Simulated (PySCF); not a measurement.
## Working out the ionisation energy of Rn(2+)

Rn(2+) [Xe] 4f14 5d10 6s2 6p4 (3P) → Rn(3+) [Xe] 4f14 5d10 6s2 6p3 (4S). All numbers are calculated (PySCF 2.14, a scalar-relativistic core potential, in aug-cc-pwCVDZ-PP with ECP60MDF (6s5p4d1f, 48 functions)). Frozen: nothing. Energies in hartree (1 hartree = 27.21139 eV):

```
             part  Rn(2+) (lower)  Rn(3+) (upper)
              UHF     -286.445824     -285.437419
MP2 opposite-spin       -0.321500       -0.307393
    MP2 same-spin       -0.192496       -0.185703
```

Problem. What does Hartree-Fock give?

Solution. (-285.437419) − (-286.445824) = 1.008405 hartree = 27.440 eV.

Problem. What do MP2 and SCS-MP2 (6/5 opposite-spin, 1/3 same-spin) give?

Solution. The opposite-spin parts differ by 0.384 eV and the same-spin parts by 0.185 eV. MP2: 27.440 + (0.384) + (0.185) = 28.009 eV. SCS-MP2: 27.440 + 1.2 × (0.384) + (0.185)/3 = 27.962 eV.

Reference: 29.4 ± 1 eV (semi-empirical (NIST evaluation); NIST Atomic Spectra Database, ionization energies), between the lowest levels; spin-orbit coupling is absent from the calculation.

A double-zeta basis recovers only part of the correlation energy.

What remains against the reference includes basis incompleteness and correlation beyond second order.
